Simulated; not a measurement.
`C[SiH2]CC=S` + `OC=S` → `S=COC=S` + `C[SiH2]C`  (substitution at a C–C bond)

Program: an electronic-structure code. Geometries: PBE0-D4/def2-TZVP. ΔE: electronic, gas phase. CCSD(T)/CBS is the MP2 limit (def2-TZVPP, def2-QZVPP) plus CCSD(T) − MP2 in def2-TZVPP, frozen cores. This one scheme is used for every species. DFT in def2-TZVPP. One conformer a species, not always the lowest.

```json
{"species": "`C[SiH2]CC=S`", "CAM-B3LYP-D4 energy (Eh)": "-806.82704"}
{"species": "`OC=S`", "CAM-B3LYP-D4 energy (Eh)": "-512.73136"}
{"species": "`S=COC=S`", "CAM-B3LYP-D4 energy (Eh)": "-949.01697"}
{"species": "`C[SiH2]C`", "CAM-B3LYP-D4 energy (Eh)": "-370.53537"}
```

(1) Work out ΔE.

Largest T1 diagnostic among the species: 0.018.

Results:

(1) ΔE = (-949.01697) + (-370.53537) − (-806.82704) − (-512.73136) = 0.00606 Eh = +0.16 eV. CCSD(T)/CBS gives +0.26 eV.

Leaving LDA and LC-ωPBE aside and taking each functional with its dispersion term where it has one, the values, not all of them listed here, spread over 0.09 eV, from BLYP-D4 to BHLYP-D4. From r2SCAN to r2SCAN0 (25 % exact exchange), in def2-TZVPP and without D4, ΔE moves by +0.05 eV.

Wall-clock times of runs on species here (5 to 13 atoms): BLYP-D4/def2-TZVPP single point (4 runs), 1.1 to 2.5 s each; PBE0-D4/def2-TZVP vibrational analysis (4 runs), 22 s to 3.1 min each. They ran on 2 to 4 threads of various AMD EPYC, Arm Neoverse and Intel Xeon processors (where recorded). Some hosts were shared, and the program was a development build.
